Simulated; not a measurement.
No V, configuration [Xe] 4f14 5d10 5f12 6s1.5 6p6 6d0.5 (fractional occupations, a model configuration). Method: scalar-relativistic Kohn-Sham, OLYP, spin-polarised, spherical densities, point nucleus; open shells are filled with parallel spins first (spin-orbit coupling, left out, can overturn this in heavy ions); computed with a radial shooting solver on a logarithmic mesh with Libxc functionals.

Normalised radial functions P(r) = r R(r), r in bohr:

r	6p down	5f up
0.00107	0.0040	0.0000
0.001245	0.0051	0.0000
0.00145	0.0064	0.0000
0.001688	0.0081	0.0000
0.001981	0.0103	0.0000
0.002306	0.0130	0.0000
0.002684	0.0164	0.0000
0.00315	0.0208	0.0000
0.003667	0.0261	0.0000
0.004269	0.0326	0.0000
0.00501	0.0410	0.0000
0.005832	0.0507	0.0000
0.00679	0.0622	0.0001
0.007904	0.0758	0.0001
0.009276	0.0923	0.0002
0.0108	0.1100	0.0004
0.01257	0.1290	0.0006
0.01475	0.1496	0.0011
0.01717	0.1681	0.0019
0.01999	0.1834	0.0032
0.02346	0.1926	0.0055
0.02731	0.1911	0.0090
0.0318	0.1754	0.0147
0.03702	0.1420	0.0236
0.04344	0.0853	0.0380
0.05057	0.0121	0.0587
0.05888	-0.0739	0.0885
0.06909	-0.1651	0.1327
0.08043	-0.2338	0.1891
0.09364	-0.2632	0.2601
0.1099	-0.2313	0.3484
0.1279	-0.1334	0.4385
0.1489	0.0183	0.5223
0.1734	0.1882	0.5822
0.2035	0.3270	0.5958
0.2369	0.3620	0.5399
0.2757	0.2681	0.4030
0.3236	0.0426	0.1711
0.3767	-0.2264	-0.1144
0.4385	-0.4491	-0.4278
0.5146	-0.5290	-0.7368
0.5991	-0.4061	-0.9622
0.6974	-0.1112	-1.0887
0.8119	0.2724	-1.1081
0.9528	0.6537	-1.0285
1.109	0.9020	-0.8877
1.291	0.9949	-0.7155
1.515	0.9311	-0.5300
1.764	0.7608	-0.3700
2.054	0.5461	-0.2383
2.41	0.3373	-0.1364
2.806	0.1881	-0.0730
3.266	0.0905	-0.0350
3.803	0.0361	-0.0146
4.462	0.0108	-0.0048
5.195	0.0027	-0.0013
6.048	0.0005	-0.0003
7.097	0.0001	0.0000
8.262	0.0000	0.0000

6p down: eigenvalue -70.472 eV, 4 radial nodes at r = 0.0517, 0.146, 0.332, 0.730 bohr, <r> = 1.45 bohr, 90 % of the charge inside 2.08 bohr. 5f up: eigenvalue -57.399 eV, 1 radial node at r = 0.355 bohr, <r> = 0.962 bohr, 90 % of the charge inside 1.50 bohr.

Cost: the calculation behind this took 0.4 s on one thread (processor not recorded).
